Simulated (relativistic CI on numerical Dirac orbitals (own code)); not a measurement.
# What each ingredient does to the levels of Hs II

Base calculation: Dirac-Coulomb-Breit CI, separate exchange-only KLI orbitals for each configuration, QED by a radiative potential, valence Slater integrals scaled by 0.85, P86 correlation energy added to each configuration.

Configuration list (outside the closed core [Rn] 5f14): 6d5 7s2, 6d6 7s, 6d7, 6d5 7s 7p, 6d6 7p, 6d4 7s2 7p, 6d5 7s 7d, 6d4 7s2 6f, 6d6 7d, 6d5 7s 8s, 6d6 6f, 6d4 7s2 8s, 6d4 7s2 8p, 6d6 8s, 6d4 7s2 7d, 6d4 7s2 9s, 6d5 7s 8p, 6d4 7s2 8d, 6d4 7s2 9p, 6d5 7s 6f, 6d4 7s2 7f, 6d4 7s2 10s, 6d4 7s2 10p, 6d5 7s 9p, 6d4 7s2 8f, 6d4 7s2 9f, 6d3 7s2 7p 8s. Double excitations out of closed p, d and f shells are left out; levels of such configurations are missing from the list, as are those of other unlisted configurations, and high levels can miss mixing partners.

The lowest level and the first level of each name with at least 55 % of one term (blank where a level has no safe partner in the second run):

```json
{"Level": "6d5 7s2 6S_5/2", "Base (cm⁻¹)": "0.0", "Shift (cm⁻¹)": "0.0"}
{"Level": "6d6 7s 6D_9/2", "Base (cm⁻¹)": "10511.3", "Shift (cm⁻¹)": "+1145.3"}
{"Level": "6d5 7s2 4G_11/2", "Base (cm⁻¹)": "19206.0", "Shift (cm⁻¹)": "+28.0"}
{"Level": "6d6 7s 6D_1/2", "Base (cm⁻¹)": "22266.4", "Shift (cm⁻¹)": "+903.1"}
{"Level": "6d5 7s 7p 8P°_5/2", "Base (cm⁻¹)": "24155.5", "Shift (cm⁻¹)": "-2345.8"}
{"Level": "6d5 7s2 4D_1/2", "Base (cm⁻¹)": "26598.4", "Shift (cm⁻¹)": "+194.3"}
{"Level": "6d6 7s 4H_13/2", "Base (cm⁻¹)": "32087.5", "Shift (cm⁻¹)": "+1086.7"}
{"Level": "6d5 7s2 2I_13/2", "Base (cm⁻¹)": "34948.0", "Shift (cm⁻¹)": "+1.2"}
{"Level": "6d6 7s 4D_1/2", "Base (cm⁻¹)": "40433.3", "Shift (cm⁻¹)": "+945.4"}
```

For a near-neutral ion this model can misplace configurations by up to about 10,000 cm⁻¹ (more where the count of f electrons changes) and terms by 10 to 25 % of their spread. Rates follow the energies as ν³ (E1, M1) or ν⁵ (E2), so they and the lifetimes can be off by large factors. The fine structure of a lone outer electron comes out too small, for d and f at times inverted, and misplaced configurations move strength between like terms.

(1) One thing was changed in a second run, which moved the levels as shown. Which?
A. only the first 3 configurations
B. Slater integrals left unscaled
C. Breit term removed
D. configuration mixing switched off
E. no correlation estimate
F. QED terms removed

Results:

(1) E. No correlation estimate. A correlation estimate moves all levels of a configuration together before mixing; mixed levels move by a weighted share.

LS names give the leading component of a level, which can be under half, so a name can repeat, a term be missing and a line seem to break the LS rules.

Time and hardware: of two timed runs behind this, the shorter took 8.7 s of wall time and the longer 8.8 s, on one thread of Arm Neoverse V2. The hosts were shared, so the times are rough.
